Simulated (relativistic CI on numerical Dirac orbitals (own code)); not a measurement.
**Inner-shell lines of Pd³¹⁺**

These numbers are calculated, not measured: Dirac-Coulomb-Breit CI, KLI orbitals optimised for each configuration, a model potential for QED, valence Slater integrals scaled by 0.9 (own radial code, finite nucleus).

Configurations in the expansion (outside the closed core 1s2 2p6): 2s2 3s2 3p3, 2s 3s2 3p4, 2s 3s2 3p3 4p, 2s 3s 3p4 4p, 2s2 3s 3p4, 2s 3s 3p5. Levels of other configurations are missing.

The table holds the strongest lines. The upper levels have an inner-shell vacancy. Auger decay, open to those above the ionisation limit, is not computed, and radiative decays to configurations outside the model are missing too. Absolute energies can be off by a few tenths of a per cent, and at this charge the scaling can make term splittings too narrow, so close lines can change order. LS names give the leading component, which can be well under half, for lower levels too. Brackets number the levels in order of energy.

| λ (Å) | Upper | Lower | A (s⁻¹) | gA (s⁻¹) |
| --- | --- | --- | --- | --- |
| 3.74148 | 2s 3s2 3p4 4P_5/2 [14] | 2s2 3s2 3p3 2D°_5/2 [3] | 1.81e+13 | 1.09e+14 |
| 3.74124 | 2s 3s2 3p4 2P_1/2 [18] | 2s2 3s2 3p3 2P°_3/2 [5] | 3.98e+13 | 7.96e+13 |
| 3.73813 | 2s 3s2 3p4 2D_5/2 [19] | 2s2 3s2 3p3 2P°_3/2 [5] | 3.43e+13 | 2.06e+14 |
| 3.73763 | 2s 3s2 3p4 2S_1/2 [16] | 2s2 3s2 3p3 2P°_1/2 [4] | 4.77e+13 | 9.54e+13 |
| 3.73673 | 2s 3s2 3p4 2P_3/2 [15] | 2s2 3s2 3p3 2D°_5/2 [3] | 4.68e+13 | 1.87e+14 |
| 3.73603 | 2s 3s2 3p4 2D_3/2 [20] | 2s2 3s2 3p3 2P°_3/2 [5] | 2.15e+13 | 8.59e+13 |
| 3.73441 | 2s 3s2 3p4 4P_5/2 [14] | 2s2 3s2 3p3 2D°_3/2 [2] | 2.41e+13 | 1.44e+14 |
| 3.72968 | 2s 3s2 3p4 2P_3/2 [15] | 2s2 3s2 3p3 2D°_3/2 [2] | 1.74e+13 | 6.97e+13 |
| 3.70543 | 2s 3s2 3p4 2P_1/2 [18] | 2s2 3s2 3p3 2P°_1/2 [4] | 3.88e+13 | 7.76e+13 |
| 3.70032 | 2s 3s2 3p4 2D_3/2 [20] | 2s2 3s2 3p3 2P°_1/2 [4] | 3.10e+13 | 1.24e+14 |
| 3.69943 | 2s 3s2 3p4 4P_5/2 [14] | 2s2 3s2 3p3 2P°_3/2 [1] | 2.27e+13 | 1.36e+14 |
| 3.69479 | 2s 3s2 3p4 2P_3/2 [15] | 2s2 3s2 3p3 2P°_3/2 [1] | 8.45e+13 | 3.38e+14 |
| 3.69392 | 2s 3s 3p5 2P°_1/2 [24] | 2s2 3s 3p4 4P_3/2 [8] | 8.99e+13 | 1.80e+14 |
| 3.69348 | 2s 3s 3p5 4P°_5/2 [22] | 2s2 3s 3p4 4P_5/2 [6] | 5.73e+13 | 3.44e+14 |
| 3.69333 | 2s 3s2 3p4 4P_3/2 [17] | 2s2 3s2 3p3 2D°_3/2 [2] | 4.59e+13 | 1.84e+14 |
| 3.69331 | 2s 3s2 3p4 2D_5/2 [19] | 2s2 3s2 3p3 2D°_5/2 [3] | 5.22e+13 | 3.13e+14 |
| 3.69197 | 2s 3s 3p5 4P°_1/2 [26] | 2s2 3s 3p4 2D_3/2 [9] | 9.39e+13 | 1.88e+14 |
| 3.69149 | 2s 3s2 3p4 2S_1/2 [21] | 2s2 3s2 3p3 2P°_3/2 [5] | 1.02e+14 | 2.04e+14 |
| 3.69126 | 2s 3s2 3p4 2D_3/2 [20] | 2s2 3s2 3p3 2D°_5/2 [3] | 6.34e+13 | 2.54e+14 |
| 3.68945 | 2s 3s2 3p4 2P_1/2 [18] | 2s2 3s2 3p3 2D°_3/2 [2] | 7.25e+13 | 1.45e+14 |
| 3.68669 | 2s 3s 3p5 2P°_3/2 [27] | 2s2 3s 3p4 2D_5/2 [10] | 6.12e+13 | 2.45e+14 |
| 3.68664 | 2s 3s2 3p4 2S_1/2 [16] | 2s2 3s2 3p3 2P°_3/2 [1] | 4.81e+13 | 9.62e+13 |
| 3.68483 | 2s 3s 3p5 4P°_3/2 [23] | 2s2 3s 3p4 4P_5/2 [6] | 5.51e+13 | 2.20e+14 |
| 2.9362 | 2s 3s2 3p3 4p 2F_7/2 [44] | 2s2 3s2 3p3 2D°_5/2 [3] | 1.10e+13 | 8.77e+13 |
| 2.93383 | 2s 3s 3p4 4p 4D°_7/2 [86] | 2s2 3s 3p4 4P_5/2 [6] | 1.01e+13 | 8.05e+13 |
| 2.93187 | 2s 3s2 3p3 4p 2D_5/2 [71] | 2s2 3s2 3p3 2P°_3/2 [5] | 1.27e+13 | 7.62e+13 |
| 2.92965 | 2s 3s 3p4 4p 4D°_5/2 [89] | 2s2 3s 3p4 4P_5/2 [6] | 2.47e+13 | 1.48e+14 |
| 2.92692 | 2s 3s 3p4 4p 4D°_7/2 [92] | 2s2 3s 3p4 4P_5/2 [6] | 1.45e+13 | 1.16e+14 |
| 2.92517 | 2s 3s2 3p3 4p 2D_5/2 [36] | 2s2 3s2 3p3 2P°_3/2 [1] | 2.64e+13 | 1.58e+14 |
| 2.9244 | 2s 3s2 3p3 4p 2D_5/2 [59] | 2s2 3s2 3p3 2D°_5/2 [3] | 2.03e+13 | 1.22e+14 |
| 2.92425 | 2s 3s2 3p3 4p 4P_3/2 [53] | 2s2 3s2 3p3 2D°_3/2 [2] | 2.01e+13 | 8.04e+13 |
| 2.92388 | 2s 3s2 3p3 4p 2F_7/2 [60] | 2s2 3s2 3p3 2D°_5/2 [3] | 1.91e+13 | 1.53e+14 |
| 2.92386 | 2s 3s2 3p3 4p 4P_5/2 [54] | 2s2 3s2 3p3 2D°_3/2 [2] | 1.73e+13 | 1.04e+14 |
| 2.9238 | 2s 3s2 3p3 4p 2D_5/2 [77] | 2s2 3s2 3p3 2P°_3/2 [5] | 2.37e+13 | 1.42e+14 |
| 2.9233 | 2s 3s2 3p3 4p 2D_3/2 [69] | 2s2 3s2 3p3 2P°_1/2 [4] | 1.99e+13 | 7.96e+13 |

Timing: the run behind this took 0.41 s on one thread (processor not recorded).
